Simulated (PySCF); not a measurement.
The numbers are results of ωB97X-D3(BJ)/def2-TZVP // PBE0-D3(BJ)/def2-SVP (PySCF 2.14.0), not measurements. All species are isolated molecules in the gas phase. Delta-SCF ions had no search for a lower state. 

Reference species (SMILES): `c1ccc2ccoc2c1` (neutral, multiplicity 1).

* **dipole moment**: 0.70 D
* **vertical ionisation energy (Delta-SCF)**: 8.39 eV
* **HOMO**: -8.59 eV

After one change: the dipole moment rises by 0.43 D; the vertical ionisation energy (Delta-SCF) falls by 0.03 eV; the HOMO falls by 0.04 eV.

**Question.** What was changed between the two runs? The new species is one of these.
(A) `c1ccc2[nH]ccc2c1`
(B) `[CH]1=Cc2cccc[c]2[SnH2]1`
(C) `B1C=Cc2ccccc21`
(D) `CC1(C)C=Cc2ccccc21`

**Answer.** C, `B1C=Cc2ccccc21`
